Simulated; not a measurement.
Gas-phase electronic energies from the program, PBE0-D4/def2-TZVP geometries. CCSD(T)/CBS is the MP2 limit (def2-TZVPP, def2-QZVPP) plus CCSD(T) − MP2 in def2-TZVPP, frozen cores. DFT in def2-TZVPP. Each species was taken in one conformer, which may not be the lowest. Close contacts that the SMILES don't draw, and that count in the energies: S···Al 2.56 Å in `[CH3][AlH][O]CS`.

Reaction (substitution at a C–C bond): `FCCCS` + `[CH3][AlH][OH]` → `[CH3][AlH][O]CS` + `CCF`

```csv
level,ΔE (kJ/mol)
BHLYP-D4,27.9
ωB97X-V,27.0
r2SCAN,17.5
r2SCANh,19.5
BHLYP,31.5
CAM-B3LYP,31.3
HF/def2-SVP,27.9
HF/CBS(def2),34.9
```

(1) What does CCSD(T)/CBS give? (Estimate.)

Largest T1 diagnostic among the species: 0.012.

Answers

(1) Computed: +34.2 kJ/mol. The listed levels differ from it by -6.3, -7.2, -16.7, -14.7, -2.7, -2.9, -6.3, 0.7 kJ/mol.

From BLYP to BHLYP (50 % exact exchange), in def2-TZVPP and without D4, ΔE moves by +7.4 kJ/mol. Leaving LDA and LC-ωPBE aside and taking each functional with its dispersion term where it has one, the values, not all of them listed here, spread over 14.9 kJ/mol, from revPBE-D4 to B2PLYP. At CCSD(T), def2-SVP lies −9.6 kJ/mol from the extrapolated value and def2-TZVPP −2.8 kJ/mol.

CCSD(T)/CBS has its own doubt, a few kJ/mol and more with outer-core shells, so smaller differences from it don't rank the levels.

Wall-clock times of runs on species here (8 to 12 atoms): revPBE-D4/def2-TZVPP single point (4 runs), 1.3 to 2.8 s each; PBE0-D4/def2-TZVP vibrational analysis (4 runs), 30 s to 3.3 min each. They ran on 2 to 4 threads (processor not recorded). The program was a development build.
